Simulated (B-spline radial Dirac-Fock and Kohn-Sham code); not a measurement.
Method: independent-particle rates on relativistic LDA orbitals of the hole state (multipoles up to L = 3, Coulomb Auger matrix elements, transition energies from Dirac-Fock). Computed with a radial finite-basis atomic code. Free neutral atoms.

Q: Order these holes by natural width, smallest first.
A. Lu K (1s)
B. As K (1s)
C. Pt L3 (2p3/2)
D. Al L3 (2p3/2)
E. Th L3 (2p3/2)

A: D (0.00589 eV), B (2.05 eV), C (5.40 eV), E (7.70 eV), A (32.9 eV).
